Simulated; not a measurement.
Relaxation path of C3H9SSi (intended: SMILES C[Si](C)(C)[S]) (flat 2D drawing taken as the geometry). Calculation: PBE0/def2-TZVP, unrestricted as run.

```xyz
14

C     -1.9647     0.5163     0.0000
Si     0.0000     0.5163     0.0000
C      1.9646     0.5163     0.0000
C      0.0000    -1.4483     0.0000
S      0.0000     2.4809     0.0000
H     -3.0496     0.5163     0.0000
H     -1.9647     1.6012     0.0000
H     -2.0971    -0.5625     0.0000
H      3.0502     0.5163     0.0000
H      1.9646     1.6019     0.0000
H      2.0969    -0.5608     0.0000
H      0.0000    -2.5329     0.0000
H      1.0765    -1.5805     0.0000
H     -1.0767    -1.5806     0.0000
```
Charge 0, spin multiplicity 2.

Energy above the end point at the optimiser's evaluations (trial steps that it rejected included):

(evaluation, kcal/mol): (1, 297.36); (8, 172.31); (16, 15.51); (23, 0.50); (30, 0.40); (37, 0.61); (45, 0.26); (52, 0.15); (59, 0.14); (66, 0.01); (74, 0.00); (81, 0.00)

Distances along the way (Å):

```json
[
 {"evaluation": "1", "H7–H14": "3.30", "C1–Si2": "1.96"},
 {"evaluation": "17", "H7–H14": "2.92", "C1–Si2": "4.07"},
 {"evaluation": "33", "H7–H14": "2.87", "C1–Si2": "4.80"},
 {"evaluation": "49", "H7–H14": "2.84", "C1–Si2": "4.74"},
 {"evaluation": "65", "H7–H14": "2.74", "C1–Si2": "4.61"},
 {"evaluation": "81", "H7–H14": "2.71", "C1–Si2": "4.58"}
]
```

Outcome: it ends as a complex of C2H6SSi + CH3 (closest contact H7···H14 2.7 Å); very flat minimum (lowest mode 14 cm⁻¹; its symmetry is not resolved). The run left the plane of its flat start without a push: numerical noise or an electronic solution of lower symmetry broke it. Which piece holds the spin is not read from the run. Distances between the pieces and their soft modes are only loosely converged. Another start of this set ends 39.7 kcal/mol lower at this level (the intended structure, SMILES C[Si](C)(C)[S]; Cs). <S²> = 0.75.
